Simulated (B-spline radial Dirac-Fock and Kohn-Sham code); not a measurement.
**The Db atom: differential elastic cross section for electrons at 64 keV**

Method: relativistic (Dirac) partial waves in the static field of the Dirac-Fock atom with Furness-McCarthy exchange, without polarisation or absorption potentials. Computed with a radial B-spline solver.

The run's input, task.json:

```json
{"items": [{
  "Z": 105,
  "q": 0,
  "cfg": [[1, 0, 2], [2, 0, 2], [2, 1, 6], [3, 0, 2], [3, 1, 6], [3, 2, 10], [4, 0, 2], [4, 1, 6], [4, 2, 10], [4, 3, 14], [5, 0, 2], [5, 1, 6], [5, 2, 10], [5, 3, 14], [6, 0, 2], [6, 1, 6], [6, 2, 3], [7, 0, 2]],
  "A": 268,
  "rrms": 5.9599,
  "do": "elastic",
  "energies": [[64000.0, 0]],
  "theta": [5, 10, 15, 20, 25, 30, 35, 40, 45, 50, 55, 60, 65, 70, 75, 80, 85, 90, 95, 100, 105, 110, 115, 120, 125, 130, 135, 140, 145, 150, 155, 160, 165, 170, 175]
}]}
```

Command: `python xray2_run.py task.json out`

```
θ (°)  dσ/dΩ (a₀²/sr)  Sherman function
    5            5.67             0.001
   10           0.659             0.001
   15           0.181            -0.003
   20          0.0736            -0.008
   25          0.0352            -0.010
   30          0.0187            -0.002
   35          0.0108             0.019
   40         0.00674             0.053
   45         0.00445             0.096
   50         0.00309             0.140
   55         0.00226             0.174
   60         0.00174             0.186
   65         0.00139             0.169
   70         0.00115             0.121
   75        0.000988             0.046
   80        0.000870            -0.048
   85        0.000785            -0.153
   90        0.000723            -0.260
   95        0.000678            -0.360
  100        0.000644            -0.446
  105        0.000620            -0.516
  110        0.000604            -0.566
  115        0.000592            -0.597
  120        0.000585            -0.609
  125        0.000582            -0.604
  130        0.000581            -0.585
  135        0.000581            -0.553
  140        0.000583            -0.510
  145        0.000586            -0.460
  150        0.000589            -0.404
  155        0.000592            -0.342
  160        0.000594            -0.277
  165        0.000597            -0.210
  170        0.000599            -0.141
  175        0.000600            -0.071
```

The total elastic cross section is 1.41 a₀², the first transport cross section 0.0162 a₀² and the second, weighted with (3/2) sin²θ, 0.0312 a₀². The mean deflection is ⟨1 − cos θ⟩ = 0.0115, and 0.27 % of the collisions scatter beyond 90°.

On this grid of angles the cross section has a minimum near 130°.
